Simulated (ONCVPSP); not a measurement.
# neptunium (Np): excitation energies, all-electron against ONCV

```json
{
  "Element": "Np (Z = 93)",
  "Generator": "ONCVPSP 4.0.1",
  "Type": "optimised norm-conserving Vanderbilt (ONCV)",
  "Functional": "BLYP",
  "Relativity": "scalar-relativistic",
  "Frozen core": "[Xe] 4f14 5d10",
  "Valence charge": "15",
  "Reference configuration": "5f4 6s2 6p6 6d1 7s1.75 7p0.25",
  "Partial waves": "6s+7s: rc 2.70 bohr, ncon 4, nbas 8, qcut 4.3 1/bohr, 2 projectors; 6p+7p: rc 3.35 bohr, ncon 4, nbas 8, qcut 4.4 1/bohr, 2 projectors; 6d: rc 3.80 bohr, ncon 3, nbas 7, qcut 4.9 1/bohr, 2 projectors, debl 2.1 Ha; 5f: rc 1.90 bohr, ncon 4, nbas 9, qcut 8.9 1/bohr, local",
  "Local potential": "the f channel",
  "Core correction": "Teter function, fcfact 4.25, rcfact 1.55"
}
```

Energies are relative to the spin-unpolarised reference configuration 5f4 6s2 6p6 6d1 7s1.75 7p0.25; without spin polarisation the order of configurations can differ from experiment.

```csv
valence configuration,charge,ΔE all-electron (eV),error AE − PS (meV)
5f4 6s2 6p6 6d1 7s1 7p0,+1,5.948,-5.4
5f4 6s2 6p6 6d1 7s0 7p0,+2,18.270,-24
5f5 6s2 6p6 6d1 7s0 7p0,+1,6.664,+2.4
```

**Question.** What are ΔE and the potential's error for 5f4 6s2 6p6 6d1 7s2 7p0?

**Answer.** ΔE = -0.794 eV all-electron; the error (AE − PS) is +0.3 meV.

Levels in the configuration 5f4 6s2 6p6 6d1 7s2 7p0:

```tsv
level	all-electron (eV)	pseudo (eV)
5f	-4.029	-4.026
6s	-49.762	-49.748
6p	-23.769	-23.772
6d	-2.108	-2.110
7s	-4.174	-4.172
```

Note: ghosts flagged at negative energy: s at -56.5 eV; GHOST(+) flagged for p at 9.5 eV, d at 102.0 eV. A true bound ghost makes a file unfit for plane-wave use.

The ONCVPSP run behind this took 12 s on one thread (processor not recorded). Command: `oncvpsp.x < Np.dat > Np.out`.
